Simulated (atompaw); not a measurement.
**How hard is this Hf (Z = 72) PAW (atompaw) potential?**

atompaw 4.2.0.5 input, output lines left out:

```
Hf 72
GGA-PBE scalarrelativistic loggrid 2001 logderivrange -6 5 276
6 6 5 4 0 0
6 0 0
6 1 0
5 2 2
0 0 0
c
c
c
c
c
v
c
c
c
v
v
c
c
v
c
2
2.15 2.10 1.95 1.30
y
-0.25
n
n
y
0.05
n
custom polynom2 7 10 vanderbiltortho sinc
3 0.5 ultrasoft
2.15
2.15
2.15
2.15
1.65
2.15
```

The pseudo-atom Hamiltonian at the reference potential is diagonalised in spherical Bessel functions j_l(qr) that vanish at 20 bohr, with q² up to the cutoff. All-electron valence levels (Ry): 6s -1.2862, 5p -3.7209, 6p -0.8832, 5d -1.2277.

Q: How do the lowest levels (Ry) of each channel move with the cutoff, and are there ghosts?

A:

```tsv
cutoff (Ry)	s #1	s #2	s #3	p #1	p #2	p #3	d #1	d #2	f #1	f #2	Σ f·Δε (mRy)
8	-6.6505	-1.2826	-0.5118	-3.5090	-0.8480	-0.3695	-0.8860	-0.3827	-0.3199	-0.1769	1955.2
10	-6.7508	-1.2854	-0.5127	-3.6458	-0.8700	-0.3772	-1.0130	-0.4159	-0.3202	-0.1772	879.8
15	-6.7864	-1.2856	-0.5128	-3.7194	-0.8829	-0.3818	-1.1882	-0.4460	-0.3204	-0.1773	88.3
18	-6.7875	-1.2860	-0.5130	-3.7207	-0.8831	-0.3819	-1.2209	-0.4496	-0.3205	-0.1773	14.9
21	-6.7875	-1.2862	-0.5130	-3.7208	-0.8832	-0.3819	-1.2261	-0.4500	-0.3205	-0.1773	4.0
25	-6.7875	-1.2862	-0.5130	-3.7208	-0.8832	-0.3819	-1.2273	-0.4501	-0.3205	-0.1773	1.3
35	-6.7878	-1.2862	-0.5130	-3.7208	-0.8832	-0.3819	-1.2276	-0.4501	-0.3205	-0.1773	0.8
40	-6.7879	-1.2862	-0.5130	-3.7208	-0.8832	-0.3819	-1.2276	-0.4501	-0.3205	-0.1773	0.8
400	-6.7881	-1.2862	-0.5130	-3.7209	-0.8832	-0.3820	-1.2277	-0.4501	-0.3205	-0.1773	0.0
```

Result: ghost state, extra bound levels that the all-electron valence spectrum of the same l lacks: s at -92.4 eV (a true bound ghost makes a file unfit for plane-wave use); 10 mRy is reached at 21 Ry and 1 mRy at 30 Ry.

The atompaw run behind this took 11 s on one thread (processor not recorded).
